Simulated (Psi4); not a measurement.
C2H4BCl2N (SMILES CC#N.ClBCl), singlet, geometry from GFN2-xTB, atoms displaced at random by about 0.08 Å a coordinate; B3LYP/STO-3G, gradient in Psi4.

Here is a job for Psi4.
```
memory 2 GB

molecule mol {
0 1
  B     0.676659   -0.954526   -0.089832
  H     1.482918   -1.380090   -0.610723
  Cl    0.817947   -0.503381    1.757229
  Cl   -1.106812   -1.624126   -0.546005
  C    -0.337850    2.973808   -1.304655
  C     0.198745    1.621041   -0.686900
  N     0.609690    0.442885   -0.571035
  H    -1.200312    3.018394   -1.408810
  H     0.430028    3.296928   -2.145300
  H     0.062490    3.802845   -0.198845
symmetry c1
no_reorient
no_com
}

set basis sto-3g
set reference rks

gradient('b3lyp')
print_variables()
```

What the program printed (banner, timings and long lists left out):

```
gradient() will perform analytic gradient computation.

   => Loading Basis Set <=

    Name: STO-3G
    Role: ORBITAL
    Keyword: BASIS

         ---------------------------------------------------------
                                   SCF
               by Justin Turney, Rob Parrish, Andy Simmonett
                          and Daniel G. A. Smith
                              RKS Reference
         ---------------------------------------------------------

  ==> Geometry <==

    Molecular point group: c1
    Full point group: C1

    Geometry (in Angstrom), charge = 0, multiplicity = 1:

       Center              X                  Y                   Z               Mass
    ------------   -----------------  -----------------  -----------------  -----------------
         B            0.676659000000    -0.954526000000    -0.089832000000    11.009305360000
         H            1.482918000000    -1.380090000000    -0.610723000000     1.007825032230
         CL           0.817947000000    -0.503381000000     1.757229000000    34.968852682000
         CL          -1.106812000000    -1.624126000000    -0.546005000000    34.968852682000
         C           -0.337850000000     2.973808000000    -1.304655000000    12.000000000000
         C            0.198745000000     1.621041000000    -0.686900000000    12.000000000000
         N            0.609690000000     0.442885000000    -0.571035000000    14.003074004430
         H           -1.200312000000     3.018394000000    -1.408810000000     1.007825032230
         H            0.430028000000     3.296928000000    -2.145300000000     1.007825032230
         H            0.062490000000     3.802845000000    -0.198845000000     1.007825032230

  Running in c1 symmetry.

  Rotational constants: A =      0.08208  B =      0.04894  C =      0.03349 [cm^-1]
  Rotational constants: A =   2460.69355  B =   1467.30926  C =   1004.15263 [MHz]
  Nuclear repulsion =  299.526866715674259

  Charge       = 0
  Multiplicity = 1
  Electrons    = 62
  Nalpha       = 31
  Nbeta        = 31

  ==> Algorithm <==

  SCF Algorithm Type is DF.
  DIIS enabled.
  MOM disabled.
  Fractional occupation disabled.
  Guess Type is SAD.
  Energy threshold   = 1.00e-08
  Density threshold  = 1.00e-08
  Integral threshold = 1.00e-12

  ==> Primary Basis <==

  Basis Set: STO-3G
    Blend: STO-3G
    Number of shells: 26
    Number of basis functions: 42
    Number of Cartesian functions: 42
    Spherical Harmonics?: true
    Max angular momentum: 1

  ==> DFT Potential <==

   => LibXC <=

    Version 7.1.2
    S. Lehtola, C. Steigemann, M. J. T. Oliveira, and M. A. L. Marques,  SoftwareX 7, 1–5 (2018) (10.1016/j.softx.2017.11.002)

   => Composite Functional: B3LYP <=

    B3LYP Hyb-GGA Exchange-Correlation Functional

    P. J. Stephens, F. J. Devlin, C. F. Chabalowski, and M. J. Frisch,  J. Phys. Chem. 98, 11623 (1994) (10.1021/j100096a001)

    Deriv               =              1
    GGA                 =           TRUE
    Meta                =          FALSE

    Exchange Hybrid     =           TRUE
    MP2 Hybrid          =          FALSE

   => Exchange Functionals <=

    0.0800   Slater exchange
    0.7200         Becke 88

   => Exact (HF) Exchange <=

    0.2000               HF

   => Correlation Functionals <=

    0.1900   Vosko, Wilk & Nusair (VWN5_RPA)
    0.8100   Lee, Yang & Parr

   => LibXC Density Thresholds  <==

    XC_HYB_GGA_XC_B3LYP:  1.00E-15

   => Molecular Quadrature <=

    Radial Scheme          =       TREUTLER
    Pruning Scheme         =           NONE
    Nuclear Scheme         =       TREUTLER

    Blocking Scheme        =         OCTREE
    BS radius alpha        =              1
    Pruning alpha          =              1
    Radial Points          =             75
    Spherical Points       =            302
    Total Points           =         209513
    Total Blocks           =           1633
    Max Points             =            256
    Max Functions          =             38
    Weights Tolerance      =       1.00E-15

   => Loading Basis Set <=

    Name: (STO-3G AUX)
    Role: JKFIT
    Keyword: DF_BASIS_SCF

  ==> Integral Setup <==

  SCF_SUBTYPE=INCORE selected. In-core MEM_DF algorithm will be used.
  Using in-core AOs.

  ==> MemDFJK: Density-Fitted J/K Matrices <==

    J tasked:                   Yes
    K tasked:                   Yes
    wK tasked:                   No
    Algorithm:                 Core
    Schwarz Cutoff:           1E-12
    Mask sparsity (%):       6.8027
    Fitting Condition:        1E-10

   => Auxiliary Basis Set <=

  Basis Set: (STO-3G AUX)
    Blend: DEF2-UNIVERSAL-JKFIT
    Number of shells: 200
    Number of basis functions: 630
    Number of Cartesian functions: 750
    Spherical Harmonics?: true
    Max angular momentum: 4

  Minimum eigenvalue in the overlap matrix is 1.7199501284E-01.
  Reciprocal condition number of the overlap matrix is 7.7615803114E-02.
    Using symmetric orthogonalization.

  ==> Pre-Iterations <==

  SCF Guess: Superposition of Atomic Densities via on-the-fly atomic UHF (no occupation information).

   -------------------------
    Irrep   Nso     Nmo
   -------------------------
     A         42      42
   -------------------------
    Total      42      42
   -------------------------

  ==> Iterations <==

                           Total Energy        Delta E     RMS |[F,P]|

   @DF-RKS iter SAD: -1064.35371789942997   -1.06435e+03   0.00000e+00
   @DF-RKS iter   1: -1066.37617931052705   -2.02246e+00   9.33539e-03 DIIS/ADIIS
   @DF-RKS iter   2: -1065.90023041565792    4.75949e-01   2.14261e-02 DIIS/ADIIS
   @DF-RKS iter   3: -1066.50363036306999   -6.03400e-01   3.32871e-03 DIIS/ADIIS
   @DF-RKS iter   4: -1066.51463891989783   -1.10086e-02   1.34423e-03 DIIS/ADIIS
   @DF-RKS iter   5: -1066.51639229408261   -1.75337e-03   2.56716e-04 DIIS/ADIIS
   @DF-RKS iter   6: -1066.51652351764028   -1.31224e-04   7.82369e-05 DIIS
[...]
  @DF-RKS Final Energy: -1066.51652964222831
[...]
    VV10 Nonlocal Energy =                  0.0000000000000000
    Total Energy =                      -1066.5165296422283063

Computation Completed

Properties will be evaluated at   0.000000,   0.000000,   0.000000 [a0]

Properties computed using the SCF density matrix

 Multipole Moments:

 ------------------------------------------------------------------------------------
     Multipole            Electronic (a.u.)      Nuclear  (a.u.)        Total (a.u.)
 ------------------------------------------------------------------------------------

 L = 1.  Multiply by 2.5417464519 to convert [e a0] to [Debye]
 Dipole X            :         -4.7821248            5.0661932            0.2840684
 Dipole Y            :          5.9337441           -2.8967291            3.0370150
 Dipole Z            :         -1.0494286           -0.3186173           -1.3680459
 Magnitude           :                                                    3.3430083

 ------------------------------------------------------------------------------------

         ------------------------------------------------------------
                                   SCF GRAD
                          Rob Parrish, Justin Turney,
                       Andy Simmonett, and Alex Sokolov
         ------------------------------------------------------------

  ==> Geometry <==

    Molecular point group: c1
    Full point group: C1

    Geometry (in Angstrom), charge = 0, multiplicity = 1:

       Center              X                  Y                   Z               Mass
    ------------   -----------------  -----------------  -----------------  -----------------
         B            0.676659000000    -0.954526000000    -0.089832000000    11.009305360000
         H            1.482918000000    -1.380090000000    -0.610723000000     1.007825032230
         CL           0.817947000000    -0.503381000000     1.757229000000    34.968852682000
         CL          -1.106812000000    -1.624126000000    -0.546005000000    34.968852682000
         C           -0.337850000000     2.973808000000    -1.304655000000    12.000000000000
         C            0.198745000000     1.621041000000    -0.686900000000    12.000000000000
         N            0.609690000000     0.442885000000    -0.571035000000    14.003074004430
         H           -1.200312000000     3.018394000000    -1.408810000000     1.007825032230
         H            0.430028000000     3.296928000000    -2.145300000000     1.007825032230
         H            0.062490000000     3.802845000000    -0.198845000000     1.007825032230

  Nuclear repulsion =  299.526866715674259

  ==> Basis Set <==

  Basis Set: STO-3G
    Blend: STO-3G
    Number of shells: 26
    Number of basis functions: 42
    Number of Cartesian functions: 42
    Spherical Harmonics?: true
    Max angular momentum: 1

  ==> DFJKGrad: Density-Fitted SCF Gradients <==

    Gradient:                    1
    J tasked:                  Yes
    K tasked:                  Yes
    wK tasked:                  No
    Integrals threads:           1
    Schwarz Cutoff:          1E-12
    Fitting Condition:       1E-10

   => Auxiliary Basis Set <=

  Basis Set: (STO-3G AUX)
    Blend: DEF2-UNIVERSAL-JKFIT
    Number of shells: 200
    Number of basis functions: 630
    Number of Cartesian functions: 750
    Spherical Harmonics?: true
    Max angular momentum: 4

  ==> DFT Potential <==

   => LibXC <=

    Version 7.1.2
    S. Lehtola, C. Steigemann, M. J. T. Oliveira, and M. A. L. Marques,  SoftwareX 7, 1–5 (2018) (10.1016/j.softx.2017.11.002)

   => Composite Functional: B3LYP <=

    B3LYP Hyb-GGA Exchange-Correlation Functional

    P. J. Stephens, F. J. Devlin, C. F. Chabalowski, and M. J. Frisch,  J. Phys. Chem. 98, 11623 (1994) (10.1021/j100096a001)

    Deriv               =              1
    GGA                 =           TRUE
    Meta                =          FALSE

    Exchange Hybrid     =           TRUE
    MP2 Hybrid          =          FALSE

   => Exchange Functionals <=

    0.0800   Slater exchange
    0.7200         Becke 88

   => Exact (HF) Exchange <=

    0.2000               HF

   => Correlation Functionals <=

    0.1900   Vosko, Wilk & Nusair (VWN5_RPA)
    0.8100   Lee, Yang & Parr

   => LibXC Density Thresholds  <==

    XC_HYB_GGA_XC_B3LYP:  1.00E-15

   => Molecular Quadrature <=

    Radial Scheme          =       TREUTLER
    Pruning Scheme         =           NONE
    Nuclear Scheme         =       TREUTLER

    Blocking Scheme        =         OCTREE
    BS radius alpha        =              1
    Pruning alpha          =              1
    Radial Points          =             75
    Spherical Points       =            302
    Total Points           =         209513
    Total Blocks           =           1633
    Max Points             =            256
    Max Functions          =             38
    Weights Tolerance      =       1.00E-15

  -Total Gradient:
     Atom            X                  Y                   Z
    ------   -----------------  -----------------  -----------------
       1        0.099807196312    -0.013031661199    -0.067512334287
       2       -0.079756618792     0.060199216192     0.040384242942
       3       -0.006407399574     0.018851299979    -0.000818667255
       4       -0.027969715193    -0.002978482006    -0.005015080505
       5       -0.467522832146    -0.027298641402    -0.142931893100
       6       -0.013410868994     0.079989897469     0.031661243124
       7        0.055433174998    -0.172495115127     0.033401498968
       8        0.356891160482    -0.014277349235     0.050189819852
       9        0.043678566181     0.015284950044    -0.028679193988
      10        0.039211443909     0.055846004569     0.089217392701

  Variable Map:
  ----------------------------------------------------------------------------
[...]
  Array Variable Map:
  ----------------------------------------------------------------------------
[...]
[...]
```
